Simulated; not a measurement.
`BN(C)CN` + H₂Te → `B[TeH]` + `CNCN`  (ligand exchange at a B–N bond)

Gas-phase electronic energies from the program, PBE0-D4/def2-TZVP geometries. CCSD(T)/CBS is the MP2 limit (def2-TZVPP, def2-QZVPP) plus CCSD(T) − MP2 in def2-TZVPP, frozen cores. DFT in def2-TZVPP. def2 core potentials past Kr. For Te outer-core shells are correlated without core-valence functions, which leaves a few kJ/mol of doubt a bond. One conformer a species, not always the lowest.

`BN(C)CN`:

Z-matrix (Å, degrees):
```
C
N 1 1.447
H 1 1.096 2 110.9
H 1 1.096 2 110.9 3 -119.4
H 1 1.088 2 109.9 3 120.3
C 2 1.470 1 111.2 3 59.7
B 2 1.384 1 122.7 3 -120.3
N 6 1.423 2 117.6 1 -180.0
H 6 1.097 2 107.5 1 -57.1
H 6 1.097 2 107.5 1 57.1
H 7 1.198 2 118.3 1 0.0
H 7 1.196 2 120.8 1 -180.0
H 8 1.012 6 111.4 2 -59.9
H 8 1.012 6 111.4 2 59.9
```

H₂Te:

Cartesian coordinates in Å:
```
Te 0.463 0.297 0.549
H -0.608 -0.965 0.483
H 0.144 0.668 -1.033
```

`B[TeH]`:

```xyz
5

B    -0.188   -0.692    0.104
Te   -0.597    1.346   -0.187
H     0.934   -1.083    0.143
H    -1.133   -1.406    0.223
H     0.985    1.835   -0.283
```

`CNCN`:

Z-matrix (Å, degrees):
```
C
N 1 1.446
H 1 1.093 2 110.0
H 1 1.091 2 109.9 3 117.6
H 1 1.104 2 113.8 3 -120.8
C 2 1.453 1 114.0 3 66.7
H 2 1.012 1 110.1 3 -169.9
N 6 1.440 2 114.7 1 -75.2
H 6 1.094 2 107.1 1 164.3
H 6 1.103 2 112.1 1 47.0
H 8 1.013 6 109.8 2 -48.2
H 8 1.011 6 111.4 2 71.0
```

```
  species  PBE-D4 energy (Eh)
`BN(C)CN`          -215.79796
     H₂Te          -269.19982
 `B[TeH]`          -294.61750
   `CNCN`          -190.35131
```

Question: Work out ΔE.

Answer: ΔE = (-294.61750) + (-190.35131) − (-215.79796) − (-269.19982) = 0.02897 Eh = +76.1 kJ/mol. CCSD(T)/CBS gives +75.6 kJ/mol.

Largest T1 diagnostic among the species: 0.015.

The D4 term adds +3.2 kJ/mol with B3LYP and +1.9 kJ/mol with PBE0; it sums over pairs of atoms, weighted by their polarisabilities, and B3LYP, whose exchange is more repulsive, gets the larger term.

B3LYP here is the variant with VWN-RPA as its local correlation; programs differ in this.

Wall-clock times of runs on species here (3 to 14 atoms): PBE0-D4/def2-TZVPP single point (4 runs), 0.25 to 3.7 s each on 2 to 4 threads; PBE-D4/def2-TZVPP single point (4 runs), 0.3 to 3.9 s each on 2 to 4 threads; PBE0-D4/def2-TZVP relaxation (4 runs), 1.4 to 25 s each on 2 to 4 threads; PBE0-D4/def2-TZVP vibrational analysis (3 runs), 1.5 s to 2.9 min each on 2 threads; CCSD(T)/def2-TZVPP single point (4 runs), 0.75 s to 8.4 min each on 2 to 4 threads; CCSD(T)/def2-QZVPP single point (2 runs), 3 s to 7.5 min each on 2 threads. They ran on AMD EPYC 9R45 or Arm Neoverse V1 (where recorded). Some hosts were shared, and the program was a development build.
